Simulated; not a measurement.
Values are calculated unless marked as measured or tabulated.
Polarisability of neutral protactinium, [Rn] 5f2 6d1 7s2, at imaginary frequency. Code: a radial shooting solver on a logarithmic mesh with Libxc functionals. Model: non-relativistic Kohn-Sham, LDA (Slater exchange, Perdew-Wang correlation), spin-polarised, spherical densities, point nucleus; open shells are filled with parallel spins first (spin-orbit coupling, left out, can overturn this in heavy ions); relativity is left out, which matters for an element this heavy. Response by self-consistent Sternheimer equations with the Hartree and adiabatic LDA kernel.

w (hartree)  alpha1(iw) (bohr^3)
0.00266                    230.3
0.0143                     225.9
0.0360                     204.6
0.0697                     158.6
0.118                      104.4
0.186                      63.09
0.280                      37.95
0.413                      23.50
0.605                      14.87
0.892                      9.265
1.35                       5.450
2.12                       2.923
3.59                       1.372
6.94                      0.5005
17.5                      0.1127

Static values: alpha1 = 230.5 bohr^3 (34.15 angstrom^3; uncoupled 481.0). C6 = 4456, triple-dipole C9 = 729100 atomic units. One-pole (London) frequency 4 C6 / (3 alpha1^2) = 0.112 hartree, against 0.123 for minus the highest occupied eigenvalue. The dipole shielding factor is 0.999, as the force sum rule N/Z = 1.000 demands. Recommended static value: 154 bohr^3 (Schwerdtfeger and Nagle, 2023 table).

The run behind this took 2.4 s of wall time on one thread (processor not recorded).
